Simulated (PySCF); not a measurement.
An unknown gives this computed stick spectrum. Method: TDDFT PBE0/def2-SVPD, vertical, gas phase, core orbitals frozen in the response in PySCF 2.14.0, density-fitted response routines. Geometries: GFN2-xTB, one conformer each. The highest level found (6.54 eV, f 0.0015 so far) is left out, since the window may have cut off a degenerate partner.

```csv
state,E (eV),f
S1,4.60,0.032
S2,5.15,0.018
S3,5.19,0.069
S4,5.84,0.0011
S5,5.97,0.329
S6,6.49,0.150
S7,6.49,0.236
```

Triplets computed (Tamm–Dancoff): 3.12, 3.96, 4.15 eV.

Orbital energies (eV): HOMO-3 -9.76, HOMO-2 -8.09, HOMO-1 -7.73, HOMO -7.06, LUMO -1.66, LUMO+1 -0.78, LUMO+2 0.57.

Question: Which candidate is it?
A. `C=CP=C=C(F)C=C`
B. `Cc1ccc(F)pc1`
C. `O=C(O)CCC(F)F`

Answer: B. Its S1 lies at 4.60 eV; the nearest of the others has S1 at 3.29 eV. S1 is HOMO→LUMO (56%), HOMO-1→LUMO (21%), HOMO→LUMO+1 (14%). Löwdin shares by element: HOMO carbon 49% or more, phosphorus 24% (atoms not listed hold the other 27%); LUMO carbon 46% or more, phosphorus 34% (atoms not listed hold the other 20%). At the same level the other candidates give, for their lowest levels:
- `O=C(O)CCC(F)F`: 5.95 eV (f 0.000); 7.55 eV (f 0.054); 8.14 eV (f 0.008); 8.30 eV (f 0.007); 8.61 eV (f 0.003); T1 5.41 eV; HOMO -8.57, LUMO -0.30 eV
- `C=CP=C=C(F)C=C`: 3.29 eV (f 0.002); 4.66 eV (f 0.004); 4.79 eV (f 0.110); 5.16 eV (f 0.009); 5.22 eV (f 1.298); T1 2.63 eV; HOMO -6.86, LUMO -2.17 eV

Orbitals of the list HOMO-3 to LUMO+2 that lie within 0.01 eV of each other are written together with a slash and their weights summed (≥ marks a lower bound); for degenerate orbitals outside that list single weights are arbitrary.

Timing: 3 timed runs behind this (TDDFT PBE0/def2-SVPD; inputs of 14 atoms) took 33 to 42 s of wall time each, on one thread of Arm Neoverse V1 or Arm Neoverse V2. The hosts were shared with other jobs, which can slow a run.
